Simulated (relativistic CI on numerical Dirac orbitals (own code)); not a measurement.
Energy levels of Np87+

Calculated at this level of theory: Dirac-Coulomb-Breit CI, separate exchange-only KLI orbitals for each configuration, QED by a radiative potential, unscaled Slater integrals (own radial code, finite nucleus).

Configurations in the expansion (outside the closed core 1s2): 2s²2p², 2s2p³, 2p⁴, 2s²2p3s, 2s²2p3p, 2p³3s, 2s²2p3d, 2p³3p, 2p³3d, 2s2p²3s, 2s2p²3p, 2s2p²3d, 2s²2p4s, 2s²2p4p, 2s²2p4d, 2s²2p4f, 2s²3s², 2s²3s3p, 2s²3s3d, 2s²2p5s, 2s²3p², 2s²2p5p, 2s²2p5d, 2s²2p5f, 2s²2p5g, 2s2p²4s, 2s²3p3d, 2s2p²4p, 2s2p3s², 2s²3d², 2s2p²4d, 2s2p²4f, 2s2p3s3p, 2s2p3s3d, 2s2p3p², 2s2p3p3d. Levels of other configurations are missing.

The lowest level is 2s²2p² ³P0, with 67 % of that term; Hund's rules for 2s²2p² give ³P with J = 0, in agreement.

```tsv
No.	Configuration	Term	J	E (10³ cm⁻¹)	%	Next component (%)	jj configuration (%)
1	2s²2p²	³P	0	0	67	33 ¹S	2p1/2^2 (100)
2	2s²2p²	³P	1	33966	100		2p1/2 2p3/2 (100)
3	2s²2p²	¹D	2	34099	66	34 ³P	2p1/2 2p3/2 (100)
4	2s2p³	³P°	2	37625	49	24 ⁵S°	2s 2p3/2 (100)
5	2s2p³	¹P°	1	38614	32	29 ³D°	2s 2p3/2 (100)
6	2s²2p²	³P	2	68486	66	34 ¹D	2p3/2^2 (99)
7	2s²2p²	¹S	0	69206	67	32 ³P	2p3/2^2 (99)
8	2s2p³	⁵S°	2	71322	51	46 ³D°	2s 2p1/2 2p3/2^2 (100)
9	2s2p³	³D°	3	71697	100		2s 2p1/2 2p3/2^2 (100)
10	2s2p³	³P°	0	72513	100		2s 2p1/2 2p3/2^2 (100)
11	2s2p³	³S°	1	72760	54	44 ³D°	2s 2p1/2 2p3/2^2 (100)
12	2s2p³	¹D°	2	72798	74	21 ³D°	2s 2p1/2 2p3/2^2 (100)
13	2s2p³	³P°	1	72854	65	33 ¹P°	2s 2p1/2 2p3/2^2 (100)
14	2p⁴	³P	2	76664	67	32 ¹D	2p3/2^2 (99)
15	2p⁴	¹S	0	77403	65	34 ³P	2p3/2^2 (99)
16	2s2p³	³P°	2	106525	50	21 ⁵S°	2s 2p3/2^3 (100)
17	2s2p³	¹P°	1	107506	35	27 ³D°	2s 2p3/2^3 (100)
18	2p⁴	³P	1	110905	100		2p1/2 2p3/2^3 (100)
19	2p⁴	¹D	2	111039	67	33 ³P	2p1/2 2p3/2^3 (100)
20	2p⁴	³P	0	145822	66	34 ¹S	2p3/2^4 (100)
21	2s²2p3s	³P°	0	146925	100		2p1/2 3s (100)
22	2s²2p3s	³P°	1	146953	67	33 ¹P°	2p1/2 3s (100)
23	2s²2p3p	³D	1	147956	74	22 ¹P	2p1/2 3p1/2 (100)
24	2s²2p3p	³P	0	148574	66	33 ¹S	2p1/2 3p1/2 (99)
25	2s2p²3s	⁵P	1	150350	39	33 ³S	2s 2p1/2^2 3s (100)
26	2s2p²3s	³P	0	150822	67	32 ¹S	2s 2p1/2^2 3s (99)
27	2s2p²3p	³P°	1	151492	33	20 ⁵D°	2s 2p1/2^2 3p1/2 (100)
28	2s2p²3p	³P°	0	151515	54	39 ⁵D°	2s 2p1/2^2 3p1/2 (100)
29	2s²2p3p	³D	2	158262	51	33 ¹D	2p1/2 3p3/2 (100)
30	2s²2p3p	³P	1	158274	49	30 ³S	2p1/2 3p3/2 (100)
31	2s²2p3d	³F°	2	158937	75	20 ¹D°	2p1/2 3d3/2 (100)
32	2s²2p3d	³D°	1	159171	50	33 ¹P°	2p1/2 3d3/2 (100)
33	2s²2p3d	³P°	2	161424	40	30 ³D°	2p1/2 3d5/2 (84)
34	2s²2p3d	³F°	3	161496	45	33 ¹F°	2p1/2 3d5/2 (100)
35	2s2p²3p	³P°	2	161757	32	15 ⁵P°	2s 2p1/2^2 3p3/2 (84)
36	2s2p²3p	³D°	1	161783	29	27 ³P°	2s 2p1/2^2 3p3/2 (100)
37	2s2p²3d	³D	1	162390	49	33 ⁵F	2s 2p1/2^2 3d3/2 (100)
38	2s2p²3d	³D	2	162432	30	17 ³F	2s 2p1/2^2 3d3/2 (100)
39	2s2p²3d	³D	3	164855	40	16 ⁵D	2s 2p1/2^2 3d5/2 (100)
40	2s2p²3d	³D	2	165029	26	25 ³F	2s 2p1/2^2 3d5/2 (100)
41	2s²2p3s	³P°	2	181617	99	1 2p³3s ³P°	2p3/2 3s (99)
42	2s²2p3s	¹P°	1	181721	66	33 ³P°	2p3/2 3s (99)
43	2s²2p3p	³P	1	182891	49	28 ³S	2p3/2 3p1/2 (98)
44	2s²2p3p	³D	2	182894	48	33 ¹D	2p3/2 3p1/2 (98)
45	2s2p²3s	⁵P	2	184067	83	8 ³P	2s 2p1/2 2p3/2 3s (99)
46	2s2p²3s	³P	1	184400	63	21 ⁵P	2s 2p1/2 2p3/2 3s (99)
47	2s2p²3s	³D	3	184404	65	35 ⁵P	2s 2p1/2 2p3/2 3s (100)
48	2s2p²3s	³P	2	184723	37	37 ³D	2s 2p1/2 2p3/2 3s (100)
49	2s2p²3p	⁵P°	1	185160	39	30 ⁵D°	2s 2p1/2 2p3/2 3p1/2 (100)
50	2s2p²3p	⁵D°	2	185251	44	27 ³D°	2s 2p1/2 2p3/2 3p1/2 (100)
51	2s2p²3s	³D	1	185375	49	44 ¹P	2s 2p1/2 2p3/2 3s (100)
52	2s2p²3s	³P	0	185381	100		2s 2p1/2 2p3/2 3s (100)
53	2s2p²3s	³P	1	185487	75	14 ⁵P	2s 2p1/2 2p3/2 3s (100)
54	2s2p²3s	¹D	2	185493	40	37 ³P	2s 2p1/2 2p3/2 3s (100)
55	2s2p²3p	³D°	3	185498	32	29 ³F°	2s 2p1/2 2p3/2 3p1/2 (100)
56	2s2p²3p	³P°	2	186040	44	15 ³D°	2s 2p1/2 2p3/2 3p1/2 (100)
57	2s2p²3p	³D°	1	186374	58	15 ³P°	2s 2p1/2 2p3/2 3p1/2 (100)
58	2s2p²3p	³P°	0	186374	50	27 ⁵D°	2s 2p1/2 2p3/2 3p1/2 (100)
59	2s2p²3p	³F°	2	186385	44	24 ³D°	2s 2p1/2 2p3/2 3p1/2 (100)
60	2s2p²3p	¹P°	1	187014	29	27 ³D°	2s 2p1/2 2p3/2 3p1/2 (99)
61	2p³3s	³P°	2	188956	49	23 ⁵S°	2p3/2 3s (99)
62	2p³3s	¹P°	1	189065	32	27 ³D°	2p3/2 3s (98)
63	2p³3p	³D	2	189973	25	21 ¹D	2p3/2 3p1/2 (99)
64	2p³3p	³P	1	189974	32	19 ⁵P	2p3/2 3p1/2 (99)
65	2s²2p3p	³D	3	192792	99	1 2p³3p ³D	2p3/2 3p3/2 (99)
66	2s²2p3p	¹P	1	192803	55	37 ³S	2p3/2 3p3/2 (99)
67	2s²2p3p	³P	2	193141	65	34 ¹D	2p3/2 3p3/2 (99)
68	2s²2p3p	¹S	0	193451	66	33 ³P	2p3/2 3p3/2 (99)
69	2s²2p3d	³D°	2	193740	51	22 ¹D°	2p3/2 3d3/2 (99)
70	2s²2p3d	³F°	3	193818	53	37 ¹F°	2p3/2 3d3/2 (99)
```

Energies count from the lowest computed level; ° marks odd parity. Filled j subshells are mostly left out of the jj labels.

The mean weight of the leading LS term, summed over parents, in these 70 levels is 57 %, and that of the leading jj configuration (from the same eigenvectors) 99 %, so the LS labels are nominal.

At this charge energies of transitions that change n are usually good to better than 1 %, and those within a shell (Δn = 0) to a few per cent.

LS names give the leading component of a level, which can be under half, so a name can repeat, a term be missing and a line seem to break the LS rules.

Cost: the run behind this took 2.6 s of wall time on one thread (processor not recorded).
